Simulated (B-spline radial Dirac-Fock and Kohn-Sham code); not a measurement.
## Photoelectron lines of Lr at 300 eV

System: atomic lawrencium in the configuration [Rn] 5f14 7s2 7p1.

Input of the calculation (task.json; shells as n, l, electrons):

```json
{"items": [{
  "Z": 103,
  "q": 0,
  "cfg": [[1, 0, 2], [2, 0, 2], [2, 1, 6], [3, 0, 2], [3, 1, 6], [3, 2, 10], [4, 0, 2], [4, 1, 6], [4, 2, 10], [4, 3, 14], [5, 0, 2], [5, 1, 6], [5, 2, 10], [5, 3, 14], [6, 0, 2], [6, 1, 6], [7, 0, 2], [7, 1, 1]],
  "A": 266,
  "rrms": 5.9465,
  "do": ["binding", "quiet", "photo", "scan"],
  "hv": [21.22, 40.81, 60, 80, 100, 150, 200, 300, 400, 600, 800, 1000, 1253.6, 1486.9, 2000, 2984.4, 4000, 5414.7, 6000, 8047.8, 9251.7, 12000, 15000, 17479.3, 22162.9, 30000, 40000, 59318.2, 80000, 100000, 150000, 200000]
}]}
```

Run with: `python xray_run.py task.json out`

Calculated with a B-spline atomic structure program, using a relativistic central-field model (Hartree-Slater potential of the initial state, Latter tail, multipole expansion of the photon field, Dirac-Fock thresholds). The asymmetry parameter β is from the dipole term alone. Kinetic energies are from the vacuum level. Open shells are spread statistically over j, without multiplet splitting.

The last column is dσ/dΩ = σ/(4π) · [1 + β P₂(cos θ)] at θ = 90° from the polarisation vector of linearly polarised light.

| subshell | electrons | binding (eV) | kinetic (eV) | σ (kb) | β | dσ/dΩ (kb/sr) |
| --- | --- | --- | --- | --- | --- | --- |
| 5d3/2 | 4 | 187.1 | 112.9 | 172 | 1.20 | 5.47 |
| 5d5/2 | 6 | 169.8 | 130.2 | 202 | 0.39 | 12.9 |
| 5f5/2 | 6 | 19.71 | 280.3 | 49.3 | -0.86 | 5.62 |
| 5f7/2 | 8 | 17.15 | 282.9 | 78.2 | -0.99 | 9.32 |
| 6s | 2 | 82.62 | 217.4 | 24.4 | -0.22 | 2.15 |
| 6p1/2 | 2 | 52.44 | 247.6 | 32.3 | 0.71 | 1.66 |
| 6p3/2 | 4 | 32.97 | 267.0 | 55.1 | -0.27 | 4.97 |
| 7s | 2 | 7.99 | 292.0 | 2.90 | 0.08 | 0.221 |
| 7p1/2 | 0.33 | 4.39 | 295.6 | 0.388 | 0.52 | 0.0228 |
| 7p3/2 | 0.67 | 3.42 | 296.6 | 0.685 | -0.21 | 0.0603 |

Branching ratios of the spin-orbit partners (statistical value in brackets): 5d 1.17 (1.50), 5f 1.59 (1.33), 6p 1.71 (2.00), 7p 1.76 (2.00).
